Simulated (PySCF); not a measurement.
ClCs, charge +2, triplet, at the geometry of the source list (a state made from the parent by changing its charge; the spin is typed, not shown lowest) (all electrons, no relativity).

PySCF was given this input:
```python
from pyscf import gto, scf

mol = gto.Mole()
mol.atom = '''
    Cs   -0.89640000   -0.79160000   -0.84180000
    Cl    0.89640000    0.79160000    0.84180000
'''
mol.basis = '3-21g'
mol.charge = 2
mol.spin = 2
mol.verbose = 4
mol.build()

mf = scf.UHF(mol)
mf.kernel()
mf.analyze()
```

Question: What total energy does HF/3-21G (PySCF) give?

Answer: -7986.6059 Eh

Question: What nuclear repulsion energy does HF/3-21G give?

Answer: 169.1604 Eh

Question: Estimate the HOMO energy that HF/3-21G returns for this input.

Answer: -27.58 eV

Question: Estimate the <S^2> that HF/3-21G returns for this input.

Answer: 2.002

Question: Give the number of basis functions at the level HF/3-21G.

Answer: 48

These values belong to the state on which the SCF converged, which isn't shown to be the lowest.
